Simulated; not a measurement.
Consider the formal exchange of groups at the Si–C bond: `F[SiH2]C(F)[SiH3]` + `CBCl` → `CB([SiH3])Cl` + `FC[SiH2]F`.

Program: an electronic-structure code. Geometries: PBE0-D4/def2-TZVP. ΔE: electronic, gas phase. CCSD(T)/CBS adds triple-zeta CCSD(T) − MP2 to the extrapolated MP2 energy (def2 sets, frozen cores). Functionals use def2-TZVPP. B3LYP here is the variant with VWN-RPA as its local correlation; programs differ in this. Each species was taken in one conformer, which may not be the lowest.

| level | ΔE (kJ/mol) | difference from CCSD(T)/CBS |
| --- | --- | --- |
| PBE-D4 | -0.5 | -7.5 |
| r2SCAN-D4 | 5.2 | -1.8 |
| PBE0-D4 | 0.8 | -6.2 |
| B3LYP-D4 | 7.0 | 0.0 |
| ωB97X-V | 7.3 | 0.3 |
| ωB97M-V | 11.3 | 4.3 |
| B2PLYP | 8.0 | 1.0 |
| PBE | -1.2 | -8.2 |
| r2SCAN | 5.0 | -2.0 |
| PBE0 | 0.3 | -6.7 |
| B3LYP | 5.9 | -1.1 |
| HF/def2-TZVPP | 10.1 | 3.1 |
| MP2/def2-TZVPP | 10.1 | 3.1 |
| SCS-MP2/def2-TZVPP | 10.5 | 3.5 |
| CCSD/def2-TZVPP | 6.8 | -0.2 |
| CCSD(T)/def2-TZVPP | 6.5 | -0.5 |
| HF/def2-QZVPP | 10.4 | 3.4 |
| MP2/def2-QZVPP | 10.5 | 3.5 |
| SCS-MP2/def2-QZVPP | 10.8 | 3.8 |
| HF/CBS(def2) | 10.4 | 3.4 |
| MP2/CBS(def2) | 10.6 | 3.6 |
| CCSD/CBS(def2) | 7.3 | 0.3 |
| CCSD(T)/CBS | 7.0 | 0 |

Largest T1 diagnostic among the species: 0.012.

CCSD(T)/CBS has its own doubt, a few kJ/mol and more with outer-core shells, so smaller differences from it don't rank the levels.

Wall times of runs on species here (7 to 11 atoms): PBE-D4/def2-TZVPP single point (4 runs), 1.8 to 4.9 s each; r2SCAN-D4/def2-TZVPP single point (4 runs), 2.8 to 8 s each; PBE0-D4/def2-TZVP relaxation (4 runs), 9 s to 4.2 min each; CCSD(T)/def2-TZVPP single point (4 runs), 13 s to 3.3 min each. They ran on 2 to 4 threads of Arm Neoverse V1 (where recorded). Some hosts were shared with other jobs. The program was a development build.
